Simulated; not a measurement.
Reactions of Cl$_{4}$H$_{2}$SiSn (`[Cl][SnH2][Si](Cl)(Cl)Cl`).

Program: an electronic-structure code. Geometries: PBE0-D4/def2-TZVP. ΔE: electronic, gas phase. CBS: MP2 limit from def2 TZ/QZ plus the TZ coupled-cluster correction, frozen cores. This one scheme is used for every species. DFT in def2-TZVPP. Elements past krypton have def2 core potentials. For Br, Se, Sn outer-core shells are correlated without core-valence functions, which leaves a few kJ/mol of doubt a bond. Scalar relativity is left out up to krypton. Each species was taken in one conformer, which may not be the lowest.

```csv
reaction,r2SCAN-D4 (kcal/mol),PBE-D4 (kcal/mol),CCSD(T)/CBS(def2) (kcal/mol)
`[Cl][SnH2][Si](Cl)(Cl)Cl` + `FBr` → `[Cl][SnH2][Br]` + `F[Si](Cl)(Cl)Cl`,-110.8,-100.5,-111.9
`[Cl][SnH2][Si](Cl)(Cl)Cl` + H₂O → `[OH][SnH2][Cl]` + `Cl[SiH](Cl)Cl`,-0.7,2.9,0.1
`[Cl][SnH2][Si](Cl)(Cl)Cl` + `OBF` → `[OH][SnH2][Cl]` + `FB[Si](Cl)(Cl)Cl`,42.3,42.3,42.0
`[Cl][SnH2][Si](Cl)(Cl)Cl` + H₂Se → `Cl[Si](Cl)(Cl)[SeH]` + `[Cl][SnH3]`,-8.6,-6.7,-8.0
`[Cl][SnH2][Si](Cl)(Cl)Cl` + `C=C[SiH2]O` → `O[SiH2][SnH2][Cl]` + `C=C[Si](Cl)(Cl)Cl`,-4.2,-3.8,-3.5
`[Cl][SnH2][Si](Cl)(Cl)Cl` + `BCO[SiH3]` → `B[CH2][SnH2][Cl]` + `[SiH3]O[Si](Cl)(Cl)Cl`,-51.9,-46.1,-54.3
`[Cl][SnH2][Si](Cl)(Cl)Cl` + `O[SiH](O)[SiH3]` → `Cl[Si](Cl)(Cl)[SnH3]` + `O[SiH](O)[SiH2]Cl`,0.0,0.4,0.4
`[Cl][SnH2][Si](Cl)(Cl)Cl` + H₂Se → `[Cl][SnH2][SeH]` + `Cl[SiH](Cl)Cl`,-13.9,-11.3,-14.6
```

Largest T1 diagnostic: 0.013, for `OBF`.

Wall times of runs on species here (2 to 11 atoms): PBE-D4/def2-TZVPP single point (22 runs), 0.25 to 9.5 s each on 2 to 4 threads, plus one NVIDIA H100 GPU for 2 of the runs; PBE0-D4/def2-TZVP vibrational analysis (17 runs), 0.8 s to 6.9 min each on 2 to 4 threads, plus one NVIDIA H100 GPU for one of the runs. They ran on various AMD EPYC, Arm Neoverse and Intel Xeon processors (where recorded). Some hosts and some GPUs were shared with other jobs. The program was a development build.
